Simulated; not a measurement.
Results of a calculation; reference values are marked as such.
All-electron atom: the lead ion Pb2+ in [Kr] 4d10 4f14 5s2 5p4 5d10 6s2 7s2 (not the ground configuration).

Code: a radial shooting solver on a logarithmic mesh with Libxc functionals. Model: scalar-relativistic Kohn-Sham, PBE, spin-polarised, spherical densities, finite nucleus; open shells are filled with parallel spins first (spin-orbit coupling, left out, can overturn this in heavy ions); Fermi nuclear charge, rms radius 5.5012 fm.

Energy parts (eV):
total: -567843.52
kinetic: 641362.48
electron-nucleus: -1414171.25
Hartree: 215429.78
exchange-correlation: -10464.53

Orbitals (lengths in bohr, moments of r in powers of bohr; <r^-3> diverges for s and p1/2; r(max) is where P^2 peaks):
| orbital | occ. | eigenvalue (eV) | r(max) | <r^2> | <r^4> | <r^-3> |
|---|---|---|---|---|---|---|
| 1s up | 1 | -88119.83 | 0.009847 | 0.0003575 | 3.537e-07 | - |
| 1s down | 1 | -88119.50 | 0.009847 | 0.0003575 | 3.537e-07 | - |
| 2s up | 1 | -15798.63 | 0.05716 | 0.005422 | 0.00005104 | - |
| 2s down | 1 | -15798.44 | 0.05716 | 0.005422 | 0.00005104 | - |
| 2p up | 3 | -13563.89 | 0.04761 | 0.004617 | 0.00004234 | 29560 |
| 2p down | 3 | -13563.61 | 0.04761 | 0.004617 | 0.00004234 | 29560 |
| 3s up | 1 | -3825.565 | 0.1612 | 0.03486 | 0.001831 | - |
| 3s down | 1 | -3825.353 | 0.1612 | 0.03486 | 0.001830 | - |
| 3p up | 3 | -3184.363 | 0.1613 | 0.03612 | 0.002042 | 6857 |
| 3p down | 3 | -3184.121 | 0.1613 | 0.03611 | 0.002042 | 6857 |
| 3d up | 5 | -2528.716 | 0.1314 | 0.02992 | 0.001568 | 832.8 |
| 3d down | 5 | -2528.473 | 0.1314 | 0.02992 | 0.001568 | 832.8 |
| 4s up | 1 | -899.5174 | 0.3623 | 0.1666 | 0.03994 | - |
| 4s down | 1 | -899.1267 | 0.3623 | 0.1665 | 0.03991 | - |
| 4p up | 3 | -689.2272 | 0.3823 | 0.1908 | 0.05363 | 1686 |
| 4p down | 3 | -688.8237 | 0.3823 | 0.1907 | 0.05353 | 1687 |
| 4d up | 5 | -445.3259 | 0.3883 | 0.2141 | 0.07200 | 181.2 |
| 4d down | 5 | -444.8562 | 0.3883 | 0.2137 | 0.07170 | 181.3 |
| 4f up | 7 | -175.9925 | 0.3496 | 0.2449 | 0.1162 | 36.81 |
| 4f down | 7 | -175.3855 | 0.3496 | 0.2437 | 0.1148 | 36.92 |
| 5s up | 1 | -185.2190 | 0.7861 | 0.7990 | 0.9096 | - |
| 5s down | 1 | -183.0644 | 0.7851 | 0.8001 | 0.9144 | - |
| 5p up | 3 | -125.7097 | 0.8746 | 1.031 | 1.551 | 328.0 |
| 5p down | 1 | -123.6162 | 0.8748 | 1.037 | 1.577 | 326.5 |
| 5d up | 5 | -57.6420 | 1.039 | 1.650 | 4.312 | 25.13 |
| 5d down | 5 | -56.0745 | 1.044 | 1.685 | 4.519 | 24.49 |
| 6s up | 1 | -38.8811 | 1.785 | 4.304 | 26.75 | - |
| 6s down | 1 | -38.6213 | 1.792 | 4.342 | 27.23 | - |
| 6p up | 0 | -25.6593 | 2.139 | 6.522 | 62.96 | 48.25 |
| 6p down | 0 | -25.4955 | 2.150 | 6.584 | 64.16 | 48.06 |
| 6d up | 0 | -12.7900 | 3.253 | 14.70 | 318.7 | 2.397 |
| 6d down | 0 | -12.6928 | 3.277 | 14.91 | 327.2 | 2.401 |
| 7s up | 1 | -13.4568 | 4.087 | 20.29 | 559.9 | - |
| 7s down | 1 | -13.4019 | 4.102 | 20.41 | 567.0 | - |

The highest occupied level is 7s down at -13.402 eV. The configuration is held as typed, so some empty levels lie below it. The spin density at the nucleus is -0.972 e/bohr^3 (1s -6.406, 2s 1.672, 3s 2.552, 4s 2.339, 5s -6.039, 6s 4.422, 7s 0.487). The density falls to 0.001 e/bohr^3 at r = 5.44 bohr. Spin moment in Bohr magnetons: 2.

The run behind this took 0.46 s on one thread (processor not recorded).
